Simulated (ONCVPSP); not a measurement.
**Cf (Z = 98): one change to an ONCV potential, before and after**

ONCVPSP 4.0.1 input, shortened (lines: element, Z, core and valence counts, functional; n l f; lmax; l rc ep ncon nbas qcut; lloc lpopt rc5 dvloc0; l nproj debl; icmod fcfact rcfact), PW91, scalar-relativistic:

```
  Cf 98.00   13    5  -109134      upf
    1    0    2.00
    2    0    2.00
    2    1    6.00
    3    0    2.00
    3    1    6.00
    3    2   10.00
    4    0    2.00
    4    1    6.00
    4    2   10.00
    4    3   14.00
    5    0    2.00
    5    1    6.00
    5    2   10.00
    5    3    9.00
    6    0    2.00
    6    1    6.00
    6    2    1.00
    7    0    2.00
    3
    0    2.05    0.00    4    7    4.90
    1    2.05    0.00    4    8    7.20
    2    2.35    0.00    4    7    4.10
    3    1.50    0.00    3    8   12.90
    4    5    1.15    0.00
    0    2    2.70
    1    2    2.80
    2    2    2.50
    3    1    2.30
    3    4.75    1.75
```

Change: all radii but the core radius scaled by about 1.11 (s 2.28, p 2.28, d 2.60, f 1.66 bohr); local potential polynomial inside 1.28 bohr (lpopt 5, dvloc0 0 Ha).

Cutoffs: the cutoffs (Ha) at which the residual kinetic energy of the hardest occupied pseudo-wave falls to 1 and 0.1 mHa per electron; they do not see the model core or the augmentation charge, which bear on the density cutoff. Errors are all-electron minus pseudo energies relative to the spin-unpolarised reference configuration.

Predict the effect on cutoff, ghosts and configuration errors.

The potential gets neither clearly harder nor softer (58 Ha and 66 Ha → 54 Ha and 61 Ha); both files keep a bound ghost (s); the lowest positive-energy flag moves from p at 25.2 eV to p at 94.8 eV; of the 4 tests that both files solve, the error grows in 0 and shrinks in 4 by more than 15 % and 0.3 meV (median size 86.9 → 56.7 meV). That the errors move this way runs against the usual rule that smaller radii transfer better.

| quantity | base | changed |
| --- | --- | --- |
| cutoff, loose | 58 Ha | 54 Ha |
| cutoff, tight | 66 Ha | 61 Ha |
| loose cutoff by channel | s 11 Ha, p 16 Ha, d 6.0 Ha, f 58 Ha | s 8.8 Ha, p 14 Ha, d 6.1 Ha, f 54 Ha |
| bound ghosts | s | s |
| GHOST(+) flags under 300 eV | p at 25.2 eV, d at 122.1 eV | p at 94.8 eV, d at 147.2 eV |
| error for 5f10 6s2 6p6 6d0 7s2, meV [ΔE -4.95 eV] | -86 | -56 |
| error for 5f10 6s2 6p6 6d0 7s1, meV [ΔE 1.69 eV] | -88 | -57 |
| error for 5f10 6s2 6p6 6d0 7s0, meV [ΔE 14.06 eV] | -97 | -66 |
| error for 5f10 6s2 6p6 6d0 7s1.5, meV [ΔE -2.30 eV] | -86 | -56 |
| rms error of d²Exc/dni dnj with the model core, mHa | 2.90 | 3.03 |

 A true bound ghost makes a file unfit for plane-wave use even where its test errors are small: the radial tests pick states by their node count and pass the ghost by.

Timing: of two timed runs behind this, the shorter took 8.2 s of wall time and the longer 9.1 s, on one thread (processor not recorded).
